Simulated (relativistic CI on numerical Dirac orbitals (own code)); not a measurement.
Computed by Dirac-Coulomb-Breit CI, orbitals from a KLI potential per configuration, model QED (radiative potential, 1s self-energy scaled to tabulated hydrogen-like ionisation energies), unscaled Slater integrals (own radial code, finite nucleus).

The strongest absorption lines from the ground level of an ion, among the configurations computed and to levels below about 258 eV (vacuum wavelength in nm, gf): 5.2881 (7.5), 5.2979 (0.14), 5.7291 (0.056), 5.9231 (0.048), 6.8035 (0.63).

(1) Which ion is it?
A. Lr XXXII
B. Sg XXXVII
C. Sg XXXV
D. Sg XXXIII

## Answers

(1) C. Sg XXXV has 72 electrons and the ground level 5s2.5p6.5d4 3P_0; the strongest line goes to 5s2.5p6.5d3.5f 3D°_1. The pattern of lines fixes the number of electrons, and along that sequence the line energies rise steadily with the charge (about as its square where n changes within one kind of shell, about linearly where n is kept but much faster in heavy ions where fine structure, which grows about as Z⁴, sets the gap, and irregularly where shells cross), which fixes Z. Configurations outside the model, such as inner-shell arrays, can give stronger lines. At this charge energies of transitions that change n are usually good to better than 1 %, and those within a shell (Δn = 0) to a few per cent. Terms inside the open d or f shell come out 10 to 20 % too wide with unscaled integrals.

LS names give the leading component of a level, which can be under half, so a name can repeat, a term be missing and a line seem to break the LS rules.

Run time: the calculation behind this needed 3.8 s (wall time) on one thread of Arm Neoverse N1. The host was shared, so the time is rough.
